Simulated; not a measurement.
Reactions of C3H10SSi, SMILES `CC[SiH2]SC`.

Isolated molecules relaxed with PBE0-D4/def2-TZVP; ΔE leaves out vibrations. CCSD(T)/CBS is the MP2 limit (def2-TZVPP, def2-QZVPP) plus CCSD(T) − MP2 in def2-TZVPP, frozen cores. This one scheme is used for every species. DFT in def2-TZVPP. Elements past krypton have def2 core potentials. For Br, Cd, W outer-core shells are correlated without core-valence functions, which leaves a few kJ/mol of doubt a bond. Scalar relativity is left out up to krypton. One conformer a species, not always the lowest.

```json
{"reaction": "`CC[SiH2]SC` + `[O]=[W](=[O])([OH])[F]` → `C[O][W](=[O])(=[O])[F]` + `CC[SiH2]S`", "CCSD(T)/CBS(def2) (eV)": "0.33"}
{"reaction": "`CC[SiH2]SC` + `BO` → `BO[SiH2]SC` + ethane", "CCSD(T)/CBS(def2) (eV)": "-0.99"}
{"reaction": "`CC[SiH2]SC` → CH₃SH + `CC[SiH]`", "CCSD(T)/CBS(def2) (eV)": "3.08"}
{"reaction": "`CC[SiH2]SC` + HBr → `CC[SiH2]Br` + CH₃SH", "CCSD(T)/CBS(def2) (eV)": "-0.41"}
{"reaction": "`CC[SiH2]SC` + `[OH][Cd][Br]` → `CC[SiH2]Br` + `C[S][Cd][OH]`", "CCSD(T)/CBS(def2) (eV)": "0.26"}
{"reaction": "`CC[SiH2]SC` → `CS[SiH3]` + ethylene", "CCSD(T)/CBS(def2) (eV)": "?"}
{"reaction": "`CC[SiH2]SC` → `CCS[SiH2]C`", "CCSD(T)/CBS(def2) (eV)": "-0.14"}
{"reaction": "`CC[SiH2]SC` → `C[SiH2]C(C)S`", "CCSD(T)/CBS(def2) (eV)": "0.54"}
{"reaction": "`CC[SiH2]SC` + `BO[SiH2]N` → `BO[SiH2]SC` + `CC[SiH2]N`", "CCSD(T)/CBS(def2) (eV)": "?"}
{"reaction": "`CC[SiH2]SC` → ethane + `CS[SiH]`", "CCSD(T)/CBS(def2) (eV)": "?"}
```

(1) Fill in the missing values. (Best estimate.)

Largest T1 diagnostic: 0.023, for `[O]=[W](=[O])([OH])[F]`.

## Answers

(1) The calculation gave: `CC[SiH2]SC` → `CS[SiH3]` + ethylene: +1.49 eV; `CC[SiH2]SC` + `BO[SiH2]N` → `BO[SiH2]SC` + `CC[SiH2]N`: +0.18 eV; `CC[SiH2]SC` → ethane + `CS[SiH]`: +1.57 eV.

Wall-clock times of runs on species here (2 to 15 atoms): PBE0-D4/def2-TZVPP single point (20 runs), 0.35 to 6 s each on 2 to 4 threads, plus one NVIDIA H100 GPU for 3 of the runs; PBE0-D4/def2-TZVP vibrational analysis (16 runs), 3.5 s to 2.6 min each on 2 to 4 threads. They ran on various AMD EPYC, Arm Neoverse and Intel Xeon processors (where recorded). Some hosts and some GPUs were shared, so the times are rough. The program was a development build.
